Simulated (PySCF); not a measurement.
Isomers of C7H9O2P.

All values: PBE0/pcSseg-1 (PySCF) at GFN2-xTB geometries, gas phase, one conformer each.

Task: Rank by HOMO–LUMO gap, highest first.
A. `[CH2:1]=[CH:2][C:3]1=[C:4]([CH3:5])[P@:6]1(=[O:7])[C:8]([CH3:9])=[O:10]` with C1–C2–C3–C4 -178°, C4–P6–C8–C9 156°
B. `[CH:1]#[C:2][P:3]([CH2:4][CH:5]=[CH2:6])[C:7](=[O:8])[O:9][CH3:10]` with C2–P3–C4–C5 -70°, P3–C4–C5–C6 -112°, C2–P3–C7–O8 -121°, P3–C7–O9–C10 178°
C. `[CH:1]#[C:2][CH2:3][P:4]([CH:5]=[CH2:6])[C:7](=[O:8])[O:9][CH3:10]` with C2–C3–P4–C5 -82°, C3–P4–C5–C6 31°, C3–P4–C7–O8 -28°, P4–C7–O9–C10 176°
D. `[CH2:1]=[CH:2][P@@:3]([CH3:4])(=[O:5])[c:6]1[cH:7][cH:8][cH:9][o:10]1` with C1–C2–P3–C4 -126°, C2–P3–C6–C7 -122°
E. `[CH3:1][C@@H:2]1[CH2:3][P@:4]1(=[O:5])[c:6]1[cH:7][cH:8][cH:9][o:10]1` with C3–P4–C6–C7 158°
F. `[CH:1]#[C:2][P@:3](=[O:4])([C:5]([CH3:6])=[O:7])[CH:8]1[CH2:9][CH2:10]1` with C2–P3–C5–C6 107°, C2–P3–C8–C9 -85°

Result: B (6.68 eV), C (6.41 eV), D (6.20 eV), E (5.92 eV), F (5.56 eV), A (5.41 eV).

Task: Rank by dipole moment, highest first.
A. `[CH:1]#[C:2][CH2:3][P:4]([CH:5]=[CH2:6])[C:7](=[O:8])[O:9][CH3:10]` with C2–C3–P4–C5 -82°, C3–P4–C5–C6 31°, C3–P4–C7–O8 -28°, P4–C7–O9–C10 176°
B. `[CH3:1][P@:2](=[O:3])([OH:4])[c:5]1[cH:6][cH:7][cH:8][cH:9][cH:10]1` with C1–P2–O4–H 138°, C1–P2–C5–C6 -114°
C. `[CH2:1]=[CH:2][P:3]([CH2:4][OH:5])[c:6]1[cH:7][cH:8][cH:9][o:10]1` with C1–C2–P3–C4 -151°, C2–P3–C4–O5 -49°, P3–C4–O5–H -68°, C2–P3–C6–C7 -50°
D. `[O:1]=[P:2]1([c:3]2[cH:4][cH:5][cH:6][o:7]2)[CH2:8][CH2:9][CH2:10]1` with O1–P2–C3–C4 178°, O1–P2–C8–C9 133°, P2–C8–C9–C10 -16°, C8–C9–C10–P2 16°, O1–P2–C10–C9 -133°
E. `[CH3:1][C@@H:2]1[CH2:3][P@@:4]1(=[O:5])[c:6]1[cH:7][cH:8][o:9][cH:10]1` with C3–P4–C6–C7 28°
F. `[CH2:1]=[CH:2][P@@:3]([CH3:4])(=[O:5])[c:6]1[cH:7][cH:8][cH:9][o:10]1` with C1–C2–P3–C4 -126°, C2–P3–C6–C7 -122°

Result: D (4.64 D), E (4.08 D), F (3.50 D), B (2.92 D), A (2.28 D), C (1.45 D).

Task: Rank by the lowest IAO charge on any atom, highest value first.
A. `[CH:1]#[C:2][P@:3](=[O:4])([C:5]([CH3:6])=[O:7])[CH:8]1[CH2:9][CH2:10]1` with C2–P3–C5–C6 107°, C2–P3–C8–C9 -85°
B. `[CH3:1][C@@H:2]1[CH2:3][P@:4]1(=[O:5])[c:6]1[cH:7][cH:8][cH:9][o:10]1` with C3–P4–C6–C7 158°
C. `[CH2:1]=[CH:2][P@@:3]([CH3:4])(=[O:5])[c:6]1[cH:7][cH:8][cH:9][o:10]1` with C1–C2–P3–C4 -126°, C2–P3–C6–C7 -122°
D. `[CH2:1]=[CH:2][P:3]([CH2:4][OH:5])[c:6]1[cH:7][cH:8][cH:9][o:10]1` with C1–C2–P3–C4 -151°, C2–P3–C4–O5 -49°, P3–C4–O5–H -68°, C2–P3–C6–C7 -50°
E. `[CH:1]#[C:2][CH2:3][P:4]([CH:5]=[CH2:6])[C:7](=[O:8])[O:9][CH3:10]` with C2–C3–P4–C5 -82°, C3–P4–C5–C6 31°, C3–P4–C7–O8 -28°, P4–C7–O9–C10 176°

Result: E (-0.458 e), D (-0.536 e), B (-0.887 e), A (-0.906 e), C (-0.922 e).

All values together:

```json
{"SMILES": "C=CP(CO)c1ccco1", "μ (D)": "1.45", "HOMO (eV)": "-6.23", "LUMO (eV)": "-0.39", "lowest IAO charge (e)": "-0.536 (O)", "highest IAO charge (e)": "+0.491 (P)", "lowest Hirshfeld charge (e)": "-0.218 (O)", "highest Hirshfeld charge (e)": "+0.145 (H)"}
{"SMILES": "C[P@](=O)(O)c1ccccc1", "μ (D)": "2.92", "HOMO (eV)": "-7.72", "LUMO (eV)": "-0.92", "lowest IAO charge (e)": "-0.920 (O)", "highest IAO charge (e)": "+1.705 (P)", "lowest Hirshfeld charge (e)": "-0.405 (O)", "highest Hirshfeld charge (e)": "+0.478 (P)"}
{"SMILES": "C#CP(CC=C)C(=O)OC", "μ (D)": "1.67", "HOMO (eV)": "-7.01", "LUMO (eV)": "-0.32", "lowest IAO charge (e)": "-0.450 (O)", "highest IAO charge (e)": "+0.549 (P)", "lowest Hirshfeld charge (e)": "-0.243 (O)", "highest Hirshfeld charge (e)": "+0.188 (P)"}
{"SMILES": "C[C@@H]1C[P@]1(=O)c1ccco1", "μ (D)": "4.09", "HOMO (eV)": "-6.72", "LUMO (eV)": "-0.80", "lowest IAO charge (e)": "-0.887 (O)", "highest IAO charge (e)": "+1.478 (P)", "lowest Hirshfeld charge (e)": "-0.389 (O)", "highest Hirshfeld charge (e)": "+0.395 (P)"}
{"SMILES": "C=CC1=C(C)[P@]1(=O)C(C)=O", "μ (D)": "1.86", "HOMO (eV)": "-7.11", "LUMO (eV)": "-1.71", "lowest IAO charge (e)": "-0.898 (O)", "highest IAO charge (e)": "+1.320 (P)", "lowest Hirshfeld charge (e)": "-0.395 (O)", "highest Hirshfeld charge (e)": "+0.346 (P)"}
{"SMILES": "C=C[P@@](C)(=O)c1ccco1", "μ (D)": "3.50", "HOMO (eV)": "-6.99", "LUMO (eV)": "-0.79", "lowest IAO charge (e)": "-0.922 (O)", "highest IAO charge (e)": "+1.552 (P)", "lowest Hirshfeld charge (e)": "-0.394 (O)", "highest Hirshfeld charge (e)": "+0.425 (P)"}
{"SMILES": "O=P1(c2ccco2)CCC1", "μ (D)": "4.64", "HOMO (eV)": "-7.06", "LUMO (eV)": "-0.59", "lowest IAO charge (e)": "-0.883 (O)", "highest IAO charge (e)": "+1.515 (P)", "lowest Hirshfeld charge (e)": "-0.395 (O)", "highest Hirshfeld charge (e)": "+0.423 (P)"}
{"SMILES": "C#C[P@](=O)(C(C)=O)C1CC1", "μ (D)": "1.45", "HOMO (eV)": "-7.18", "LUMO (eV)": "-1.62", "lowest IAO charge (e)": "-0.906 (O)", "highest IAO charge (e)": "+1.476 (P)", "lowest Hirshfeld charge (e)": "-0.375 (O)", "highest Hirshfeld charge (e)": "+0.431 (P)"}
{"SMILES": "C#CCP(C=C)C(=O)OC", "μ (D)": "2.28", "HOMO (eV)": "-6.87", "LUMO (eV)": "-0.46", "lowest IAO charge (e)": "-0.458 (O)", "highest IAO charge (e)": "+0.526 (P)", "lowest Hirshfeld charge (e)": "-0.246 (O)", "highest Hirshfeld charge (e)": "+0.169 (P)"}
{"SMILES": "C[C@@H]1C[P@@]1(=O)c1ccoc1", "μ (D)": "4.08", "HOMO (eV)": "-6.82", "LUMO (eV)": "-0.39", "lowest IAO charge (e)": "-0.892 (O)", "highest IAO charge (e)": "+1.480 (P)", "lowest Hirshfeld charge (e)": "-0.388 (O)", "highest Hirshfeld charge (e)": "+0.403 (P)"}
```

Conformers: `[CH2:1]=[CH:2][P:3]([CH2:4][OH:5])[c:6]1[cH:7][cH:8][cH:9][o:10]1` with C1–C2–P3–C4 -151°, C2–P3–C4–O5 -49°, P3–C4–O5–H -68°, C2–P3–C6–C7 -50°; `[CH3:1][P@:2](=[O:3])([OH:4])[c:5]1[cH:6][cH:7][cH:8][cH:9][cH:10]1` with C1–P2–O4–H 138°, C1–P2–C5–C6 -114°; `[CH:1]#[C:2][P:3]([CH2:4][CH:5]=[CH2:6])[C:7](=[O:8])[O:9][CH3:10]` with C2–P3–C4–C5 -70°, P3–C4–C5–C6 -112°, C2–P3–C7–O8 -121°, P3–C7–O9–C10 178°; `[CH3:1][C@@H:2]1[CH2:3][P@:4]1(=[O:5])[c:6]1[cH:7][cH:8][cH:9][o:10]1` with C3–P4–C6–C7 158°; `[CH2:1]=[CH:2][C:3]1=[C:4]([CH3:5])[P@:6]1(=[O:7])[C:8]([CH3:9])=[O:10]` with C1–C2–C3–C4 -178°, C4–P6–C8–C9 156°; `[CH2:1]=[CH:2][P@@:3]([CH3:4])(=[O:5])[c:6]1[cH:7][cH:8][cH:9][o:10]1` with C1–C2–P3–C4 -126°, C2–P3–C6–C7 -122°; `[O:1]=[P:2]1([c:3]2[cH:4][cH:5][cH:6][o:7]2)[CH2:8][CH2:9][CH2:10]1` with O1–P2–C3–C4 178°, O1–P2–C8–C9 133°, P2–C8–C9–C10 -16°, C8–C9–C10–P2 16°, O1–P2–C10–C9 -133°; `[CH:1]#[C:2][P@:3](=[O:4])([C:5]([CH3:6])=[O:7])[CH:8]1[CH2:9][CH2:10]1` with C2–P3–C5–C6 107°, C2–P3–C8–C9 -85°; `[CH:1]#[C:2][CH2:3][P:4]([CH:5]=[CH2:6])[C:7](=[O:8])[O:9][CH3:10]` with C2–C3–P4–C5 -82°, C3–P4–C5–C6 31°, C3–P4–C7–O8 -28°, P4–C7–O9–C10 176°; `[CH3:1][C@@H:2]1[CH2:3][P@@:4]1(=[O:5])[c:6]1[cH:7][cH:8][o:9][cH:10]1` with C3–P4–C6–C7 28°.

Run times: 10 timed runs behind this (PBE0/pcSseg-1 NMR shielding; inputs of 19 atoms) took 48 s to 3.1 min of wall time each (median 1.7 min), on one thread of Arm Neoverse V1 or Intel Xeon Platinum 8375C (where recorded). Some hosts were shared with other jobs.
